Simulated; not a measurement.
A nudged elastic band was laid between two geometries of AlH6NO2 (10 atoms, charge 0, multiplicity 1).

These are results of RKS PBE-D4/def2-SVP, not measurements.

| Item | Value |
| --- | --- |
| movable images | 7 |
| climbing image | yes |
| spring | 5.0 eV/Å² |
| optimiser | quadratic models (default) |
| start path | through a guess of the saddle point |
| force threshold | 0.05 eV/Å |
| iteration limit | 60 |
| end points | relaxed |

First end point:

```xyz
10
Properties=species:S:1:pos:R:3
Al -0.030 -0.058 0.298
H -0.159 -1.007 1.595
O 1.532 0.050 -0.493
H 1.961 -0.720 -0.895
O -1.476 0.232 -0.651
H -2.005 -0.493 -1.014
N 0.073 1.876 0.915
H 0.960 2.242 0.538
H -0.710 2.365 0.457
H 0.037 2.061 1.925
```

Last end point:

```xyz
10
Properties=species:S:1:pos:R:3
Al 0.040 0.625 -0.293
H -0.135 -0.321 2.441
O 1.538 -0.171 -0.572
H 1.630 -1.024 -1.018
O -1.517 0.048 -0.736
H -1.688 -0.820 -1.128
N 0.116 2.240 0.442
H 0.980 2.719 0.698
H -0.696 2.831 0.624
H -0.082 0.419 2.218
```

Problem. What changes between the two ends?

Solution. Bonds broken: Al1–H2, N7–H10. Bonds formed: H2–H10. AlH6NO2 becomes AlH4NO2 + H2.

Problem. What energy profile does the band end with?

Solution. It converged. The highest image is number 4 of 0 to 8, 115.7 kJ/mol above the first end and 45.5 kJ/mol above the last; the last end lies 70.3 kJ/mol above the first. A vibrational analysis at the climbing image gives one clearly imaginary mode, 981i cm⁻¹: a first-order saddle point. The orbitals stay closed-shell, which can raise the energy where a bond breaks towards radicals; this wasn't checked here.

| image | path coordinate (Å) | energy (kJ/mol) | Al1–H2 (Å) | N7–H10 (Å) | H2–H10 (Å) |
| --- | --- | --- | --- | --- | --- |
| 0 | 0.00 | 0.0 | 1.61 | 1.03 | 3.09 |
| 1 | 0.51 | 3.1 | 1.61 | 1.03 | 2.72 |
| 2 | 1.02 | 16.4 | 1.62 | 1.03 | 2.20 |
| 3 | 1.54 | 51.9 | 1.67 | 1.07 | 1.61 |
| 4 | 2.05 | 115.7 | 1.84 | 1.43 | 1.02 |
| 5 | 2.42 | 93.3 | 2.06 | 1.81 | 0.83 |
| 6 | 2.79 | 75.1 | 2.33 | 2.18 | 0.79 |
| 7 | 3.17 | 70.5 | 2.61 | 2.48 | 0.78 |
| 8 | 3.54 | 70.3 | 2.90 | 2.55 | 0.77 |

Problem. What is the geometry of the highest image?

Solution. 
```xyz
10
Properties=species:S:1:pos:R:3
Al 0.027 0.320 0.024
H -0.182 -0.062 1.815
O 1.588 -0.248 -0.429
H 1.733 -0.914 -1.117
O -1.464 0.052 -0.803
H -1.803 -0.833 -1.005
N 0.092 2.034 0.820
H 0.973 2.556 0.896
H -0.695 2.688 0.738
H -0.084 0.952 1.736
```

Problem. What are the harmonic wavenumbers there?

Solution. 981i, 65, 152, 201, 227, 282, 311, 493, 534, 576, 593, 646, 687, 804, 875, 906, 1413, 1444, 1748, 1782, 3441, 3547, 3824, 3838 cm⁻¹.

The run took 3 min on 2 threads of Arm Neoverse V1, with other jobs on the host, peak memory 0.12 GiB.
